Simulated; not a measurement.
Constitutional and geometric isomers with formula C2H10Si2. All species are isolated molecules in the gas phase. One relaxed conformer stands for each flexible species; it need not be the lowest. Strings in code marks are SMILES.

Quantity: electronic energy of isomers of C2H10Si2 relative to `C[SiH2]C[SiH3]` (C–Si–C–Si torsion 59°), in kJ/mol.

A: `CC([SiH3])[SiH3]`
B: `C[SiH2][SiH2]C` (C–Si–Si–C torsion 180°)
C: `[SiH3]CC[SiH3]` (Si–C–C–Si torsion 180°)

Question: Order them by electronic energy of isomers of C2H10Si2 relative to `C[SiH2]C[SiH3]` (C–Si–C–Si torsion 59°) (lowest first) at the level frozen-core CCSD(T)/cc-pVTZ // TPSSh-D3(BJ)/def2-TZVP.

Answer: B (4.18 kJ/mol), A (54.9 kJ/mol), C (62.6 kJ/mol)
